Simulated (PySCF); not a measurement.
Geometry:
```json
{"atom": "Si1", "x (Å)": "-0.005", "y (Å)": "-0.005", "z (Å)": "0.000"}
{"atom": "S2", "x (Å)": "-0.232", "y (Å)": "0.008", "z (Å)": "2.413"}
{"atom": "C3", "x (Å)": "-1.404", "y (Å)": "-1.307", "z (Å)": "2.788"}
{"atom": "C4", "x (Å)": "-1.260", "y (Å)": "1.440", "z (Å)": "2.781"}
{"atom": "H5", "x (Å)": "-2.257", "y (Å)": "-1.242", "z (Å)": "2.098"}
{"atom": "H6", "x (Å)": "-1.717", "y (Å)": "-1.196", "z (Å)": "3.835"}
{"atom": "H7", "x (Å)": "-0.879", "y (Å)": "-2.257", "z (Å)": "2.643"}
{"atom": "H8", "x (Å)": "-2.113", "y (Å)": "1.464", "z (Å)": "2.088"}
{"atom": "H9", "x (Å)": "-1.587", "y (Å)": "1.366", "z (Å)": "3.827"}
{"atom": "H10", "x (Å)": "-0.639", "y (Å)": "2.331", "z (Å)": "2.637"}
{"atom": "S11", "x (Å)": "0.218", "y (Å)": "-0.047", "z (Å)": "-2.414"}
{"atom": "C12", "x (Å)": "1.303", "y (Å)": "-1.442", "z (Å)": "-2.765"}
{"atom": "C13", "x (Å)": "1.335", "y (Å)": "1.309", "z (Å)": "-2.809"}
{"atom": "H14", "x (Å)": "2.158", "y (Å)": "-1.420", "z (Å)": "-2.076"}
{"atom": "H15", "x (Å)": "1.621", "y (Å)": "-1.369", "z (Å)": "-3.814"}
{"atom": "H16", "x (Å)": "0.718", "y (Å)": "-2.353", "z (Å)": "-2.605"}
{"atom": "H17", "x (Å)": "2.188", "y (Å)": "1.292", "z (Å)": "-2.115"}
{"atom": "H18", "x (Å)": "1.657", "y (Å)": "1.193", "z (Å)": "-3.852"}
{"atom": "H19", "x (Å)": "0.772", "y (Å)": "2.240", "z (Å)": "-2.682"}
{"atom": "Cl20", "x (Å)": "2.154", "y (Å)": "-0.082", "z (Å)": "0.246"}
{"atom": "Cl21", "x (Å)": "-2.164", "y (Å)": "0.080", "z (Å)": "-0.247"}
{"atom": "Cl22", "x (Å)": "0.077", "y (Å)": "2.166", "z (Å)": "-0.014"}
{"atom": "Cl23", "x (Å)": "-0.087", "y (Å)": "-2.179", "z (Å)": "0.015"}
```

Calculated, not measured (PySCF 2.14): PBE0-D3(BJ)/def2-SVP structure, σ from GIAO-PBE0/pcSseg-1. One averaged value for each set of equivalent atoms, in vacuum, non-relativistic Hamiltonian, a single conformation.

Scale: ¹³C, ¹H, ²⁹Si against TMS; ³³S vs CS2; ³⁵Cl against HCl (reference shieldings calculated alike).

```tsv
atoms	nucleus	count	δ (ppm)
Cl20/Cl21/Cl22/Cl23	³⁵Cl	4	313
H5/H6/H7/H8/H9/H10/H14/H15/H16/H17/H18/H19	¹H	12	2.46
C3/C4/C12/C13	¹³C	4	?
Si1	²⁹Si	1	-139.7
S2/S11	³³S	2	?
```

Question: Fill in the missing shifts.

Answer: 
- C3/C4/C12/C13: 28.4 ppm, carbon bonded to S, 3 H
- S2/S11: 26 ppm, sulfur bonded to 2 C, Si

Shifts are as computed. Against solution values, carbons near 30 ppm lie about +2 ppm off and those near 130 ppm about +5 ppm (rms about the fit 1.9 ppm; single classes can miss by 10 ppm). Of 1328 compounds with measured shifts, 309 miss one by over three times the rms of a fit or turn the order of signals round; such compounds aren't used in these exercises. Signals without a measured value on file couldn't be tested in this way; 1H shifts scatter by 0.2 ppm about their fit, and single ones miss by 0.5 ppm. The averaged Cl atoms aren't alike in the static structure (σ from 621 to 639 ppm); the average presumes fast exchange among these sites.

Cost: the PBE0/pcSseg-1 NMR shielding run behind this (23 atoms in its input) took 57 s (wall time) on 2 threads of Intel Xeon 6975P-C, with a peak memory of 2.6 GiB. The host was shared with other jobs.
